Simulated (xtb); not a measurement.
The aim was a calculation of trichloroethylene (C₂HCl₃), singlet, geometry from GFN2-xTB with GFN2-xTB with ALPB(water) (xtb).

xtb was given this input:
```
$ xtb mol.xyz --gfn 2 --chrg 0 --uhf 0 --json

# file mol.xyz
5

Cl    2.16430428    0.65063115   -0.02488394
C     0.96868077   -0.56892736   -0.03455329
C    -0.33236363   -0.29237070   -0.00141803
Cl   -0.96728152    1.29724732    0.05435331
Cl   -1.50022928   -1.55086072   -0.01269355
H     1.33660808   -1.58151327   -0.06936094
```

What the program printed (banner, timings and long lists left out):

```
   ID    Z sym.   atoms
    1   17 Cl     1, 4, 5
    2    6 C      2, 3

           -------------------------------------------------
          |                Calculation Setup                |
           -------------------------------------------------

           -------------------------------------------------
          |                 G F N 2 - x T B                 |
           -------------------------------------------------

          ...................................................
          :                      SETUP                      :
          :.................................................:
          :  # basis functions                  38          :
          :  # atomic orbitals                  35          :
          :  # shells                           13          :
          :  # electrons                        29          :
          :  max. iterations                   250          :
          :  Hamiltonian                  GFN2-xTB          :
          :  restarted?                      false          :
          :  GBSA solvation                  false          :
          :  PC potential                    false          :
          :  electronic temp.          300.0000000     K    :
          :  accuracy                    1.0000000          :
          :  -> integral cutoff          0.2500000E+02      :
          :  -> integral neglect         0.1000000E-07      :
          :  -> SCF convergence          0.1000000E-05 Eh   :
          :  -> wf. convergence          0.1000000E-03 e    :
          :  Broyden damping             0.4000000          :
          :  net charge                          0          :
          :  unpaired electrons                  0          :
          ...................................................

 iter      E             dE          RMSdq      gap      omega  full diag
   1    -17.8708807 -0.178709E+02  0.568E+00    3.99       0.0  T
   2    -17.8771056 -0.622493E-02  0.348E+00    3.69       1.0  T
   3    -17.8624554  0.146502E-01  0.211E+00    4.14       1.0  T
   4    -17.8790470 -0.165916E-01  0.828E-01    3.82       1.0  T
   5    -17.8816266 -0.257959E-02  0.177E-01    3.85       1.0  T
   6    -17.8816632 -0.365948E-04  0.127E-01    3.85       1.0  T
   7    -17.8816862 -0.229439E-04  0.724E-02    3.85       1.0  T
   8    -17.8816989 -0.127054E-04  0.319E-02    3.85       1.4  T
   9    -17.8817007 -0.179111E-05  0.135E-02    3.85       3.3  T
[...]
         :: total energy             -17.813125676594 Eh    ::
[...]
       ...                                ...                  ...
        35                          0.5295936              14.4110
      -------------------------------------------------------------
                  HL-Gap            0.1414999 Eh            3.8504 eV
             Fermi-level           -0.3701795 Eh          -10.0731 eV

     #   Z          covCN         q      C6AA      α(0)
     1  17 Cl       0.953     0.023    98.514    15.185
     2   6 C        1.968    -0.013    31.405     9.050
     3   6 C        2.813     0.153    24.671     8.138
     4  17 Cl       1.091    -0.076   101.551    15.417
     5  17 Cl       1.093    -0.087   101.886    15.443

 Mol. C6AA /au·bohr⁶  :       1653.285842
 Mol. C8AA /au·bohr⁸  :      63109.371578
 Mol. α(0) /au        :         63.232731

Wiberg/Mayer (AO) data.
largest (>0.10) Wiberg bond orders for each atom

 ---------------------------------------------------------------------------
     #   Z sym  total        # sym  WBO       # sym  WBO       # sym  WBO
 ---------------------------------------------------------------------------
     1  17 Cl   1.435 --     2 C    1.266
     2   6 C    3.347 --     3 C    1.830     1 Cl   1.266     4 Cl   0.158
     3   6 C    3.877 --     2 C    1.830     5 Cl   1.007     4 Cl   0.956
     4  17 Cl   1.205 --     3 C    0.956     2 C    0.158
     5  17 Cl   1.181 --     3 C    1.007
 ---------------------------------------------------------------------------

Topologies differ in total number of bonds
Writing topology from bond orders to xtbtopo.mol

molecular dipole:
                 x           y           z       tot (Debye)
 q only:        0.360       0.025      -0.006
   full:        0.303       0.315       0.003       1.111
molecular quadrupole (traceless):
                xx          xy          yy          xz          yz          zz
 q only:        0.016      -0.282      -0.862       0.009      -0.041       0.845
  q+dip:        0.653       0.336      -1.170       0.007      -0.053       0.517
   full:       -0.040       0.822      -0.103       0.026      -0.023       0.143

           -------------------------------------------------
          | TOTAL ENERGY              -17.813125676594 Eh   |
          | GRADIENT NORM               0.058526240774 Eh/α |
          | HOMO-LUMO GAP               3.850407512130 eV   |
           -------------------------------------------------

normal termination of xtb
```

Find the mistakes and give the fix.

The first line of the XYZ file counts one atom too few, so the H atom is dropped and the C₂Cl₃ radical (29 electrons) is computed. The command also lacks `--alpb water`, so the run is in the gas phase. The run ends without an error, but with the wrong result: -17.81313 Eh against -18.41423 Eh for the correct input in water (377.2 kcal/mol, nearly all from the missing atom; the solvation term is only -0.003 Eh). Signs: gap 3.85 eV in place of 4.03 eV; gradient norm 0.059 Eh/bohr in place of 0.006 Eh/bohr. Mend: give the true count and add `--alpb water`.
```diff
-$ xtb mol.xyz --gfn 2 --chrg 0 --uhf 0 --json
+$ xtb mol.xyz --gfn 2 --chrg 0 --uhf 0 --alpb water --json
 # file mol.xyz
-5
+6
```
